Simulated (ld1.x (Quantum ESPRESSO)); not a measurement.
# PBE PAW dataset for erbium (Er), scalar-relativistic all-electron reference.

```
Element                 : Er
Generator               : ld1.x (Quantum ESPRESSO) 7.5
Type                    : PAW
Functional              : PBE
Relativity              : scalar-relativistic
Frozen core             : [Kr] 4d10 4f11
Valence charge          : 11
Reference configuration : 5s2 5p6 5d2 6s1 6p0
Partial waves           : 5s (bound): rcut 1.60, rcutus 1.95 bohr; 6s (bound): rcut 1.60, rcutus 1.95 bohr; 5p (bound): rcut 2.00, rcutus 2.35 bohr; 6p (bound, empty): rcut 2.00, rcutus 2.35 bohr; 5d (bound): rcut 2.40, rcutus 3.30 bohr; 5d channel at 0.3 Ry: rcut 2.40, rcutus 3.30 bohr; 5f channel at 0.3 Ry: rcut 2.55, rcutus 3.00 bohr; 5f channel at 2.75 Ry: rcut 2.55, rcutus 3.00 bohr
Local potential         : all-electron potential smoothed inside 2.25 bohr (lloc = -1)
Core correction         : a·sin(br)/r model core, default radius (ld1.x builds one for every PAW set, though the input has nlcc=.false.)
Augmentation charge     : BESSEL, radius 1.25 bohr
```

All-electron outer shells of the reference configuration (PBE, scalar-relativistic, ld1.x):

| shell | level (eV) | outermost node (bohr) | outermost maximum (bohr) |
| --- | --- | --- | --- |
| 4d | -171.47 | 0.25 | 0.51 |
| 5s | -54.81 | 0.60 | 1.10 |
| 5p | -28.64 | 0.65 | 1.26 |
| 4f | -8.31 | – | 0.51 |
| 6s | -4.08 | 1.49 | 3.26 |
| 5d | -1.50 | 0.73 | 1.93 |
| 6p | -1.22 | 1.82 | 4.62 |

(1) Is the overlap operator S = 1 + Σ q|β⟩⟨β| positive definite (Bessel basis up to 400 Ry)?

Answers

(1) No: its lowest eigenvalue is -12.545, in the p channel, so the generalised eigenproblem breaks down once the basis is large enough.

Test run stopped at test 1 of 7 (negative rho).

The ghost test of this file was not conclusive. Its overlap operator is not positive definite in a basis up to 400 Ry (lowest eigenvalue s -0.05, p -12.55), so the file is unfit for use: the generalised eigenproblem breaks down once the basis is large enough, and its test numbers describe a broken file.

Timing: the calculation behind this needed 2.1 s (wall time) on one thread (processor not recorded).
